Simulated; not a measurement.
The gradient vanishes at this geometry of Ti2H8.

```xyz
10

Ti    -0.4122     0.0000    -1.1057
Ti     0.1320     0.0000     1.5978
H      0.9871     0.0000     0.1335
H      0.2903     1.4458    -1.6867
H     -2.1220     0.0000    -1.1172
H      0.2903    -1.4458    -1.6867
H      1.1249     1.3556     1.5052
H     -0.6999     1.0016     0.4273
H     -0.6999    -1.0016     0.4273
H      1.1249    -1.3556     1.5052
```
Charge 0, spin multiplicity 1.

**Question.** A frequency calculation with PBE0-D3(BJ)/def2-TZVP, restricted follows. What does it show?

**Answer.** Saddle of order 2, 236i, 140i cm⁻¹. Harmonic wavenumbers (cm⁻¹): 236i, 140i, 285, 288, 300, 354, 439, 479, 573, 574, 615, 672, 746, 1230, 1231, 1293, 1547, 1563, 1650, 1700, 1711, 1757, 1758, 1803. The lowest imaginary mode moves mainly H8, H9, H3, H6, H4. Stepping along the imaginary modes and relaxing lowers the energy by 8.84 kcal/mol: the network is kept, and the end is three-dimensional, 12 bonds (3 H with 2 neighbours, 1 Ti with 6 neighbours, 1 Ti with 7 neighbours) (that point against this one: sorted bond angles differing by up to 37°; H–Ti–Ti–H torsions 0/1/2/3/4° against 7/54/59°), and the point group is then Cs (minimum). The finite-difference Hessian keeps the D3 coordination weights fixed.
